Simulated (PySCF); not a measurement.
A structure optimised at PBE0-D3(BJ)/def2-SVP, used in a PySCF frequency run:

```
B
C 1 1.5323
N 2 1.3024 1 86.20
H 2 1.0966 3 122.66 1 160.72
C 3 1.5010 2 99.54 4 -174.11
H 5 1.0985 3 107.44 2 88.06
C 5 1.5096 6 111.79 3 -128.06
H 7 1.1007 5 110.30 6 -59.17
H 7 1.1007 8 107.71 5 122.26
H 7 1.1016 8 107.86 9 115.97
C 1 1.5634 2 132.40 4 -26.91
H 11 1.0993 1 114.11 2 36.79
H 11 1.1022 12 109.04 1 -124.49
H 11 1.1046 12 107.79 13 -114.63
```
Charge 0, spin multiplicity 1.

Problem. Write its SMILES and formula.

Solution. CB1C=N[C@H]1C, C4H8BN

Problem. What are its rotational constants (standard atomic weights)?

Solution. 4.7646, 3.7144, 2.3106 GHz
